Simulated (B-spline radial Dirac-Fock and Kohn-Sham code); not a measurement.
**2p3/2 emission of Cm³⁺**

System: Cm³⁺, configuration [Rn] 5f7, inside a Watson sphere of charge -3 and radius 2.2 Å (a model of the Madelung potential; inside it an electron's potential energy is raised by 19.6 eV).

Input file task.json (cfg lists n, l and occupation; rrms is the nuclear radius in fm):

```json
{"items": [{
  "Z": 96,
  "q": 3,
  "cfg": [[1, 0, 2], [2, 0, 2], [2, 1, 6], [3, 0, 2], [3, 1, 6], [3, 2, 10], [4, 0, 2], [4, 1, 6], [4, 2, 10], [4, 3, 14], [5, 0, 2], [5, 1, 6], [5, 2, 10], [5, 3, 7], [6, 0, 2], [6, 1, 6]],
  "A": 247,
  "rrms": 5.8153,
  "watson": [-3, 2.2],
  "do": ["binding", "quiet", "decay"],
  "holes": ["K", "L1", "L2", "L3", "M1", "M2", "M3", "M4", "M5", "N1", "N2", "N3", "N4", "N5", "N6", "N7"]
}]}
```

Command: `python xray_run.py task.json out`

The computed values come from a B-spline atomic structure program: independent-particle radiative and Coulomb Auger rates from relativistic LDA hole-state orbitals, with Dirac-Fock energies.

| line | multipole | energy (eV) | rate (s⁻¹) | share (%) |
| --- | --- | --- | --- | --- |
| Lℓ (L3-M1) | E1 | 12624.4 | 3.19e+14 | 4.81 |
| L3-M2 | E2 | 13023.0 | 4.20e+12 | 0.0632 |
| L3-M3 | E2 | 14123.0 | 3.84e+12 | 0.0578 |
| Lα2 (L3-M4) | E1 | 14742.8 | 5.04e+14 | 7.59 |
| Lα1 (L3-M5) | E1 | 14957.8 | 4.42e+15 | 66.6 |
| Lβ6 (L3-N1) | E1 | 17278.3 | 8.24e+13 | 1.24 |
| Lβ15 (L3-N4) | E1 | 18045.5 | 1.02e+14 | 1.54 |
| Lβ2 (L3-N5) | E1 | 18099.1 | 9.44e+14 | 14.2 |
| L3-N6 | E2 | 18481.5 | 1.57e+12 | 0.0236 |
| L3-N7 | E2 | 18495.5 | 8.60e+12 | 0.130 |
| Lβ7 (L3-O1) | E1 | 18580.5 | 2.20e+13 | 0.332 |
| L3-O4 | E1 | 18840.6 | 2.09e+13 | 0.315 |
| Lβ5 (L3-O5) | E1 | 18851.6 | 1.93e+14 | 2.91 |
| L3-P1 | E1 | 18915.3 | 4.61e+12 | 0.0695 |

The listed lines hold 100.0 % of the radiative rate. The radiative width is 4.37 eV in the length form and 4.43 eV in the velocity form; the two differ because the transition energies are not eigenvalue differences of the potential that gave the orbitals.
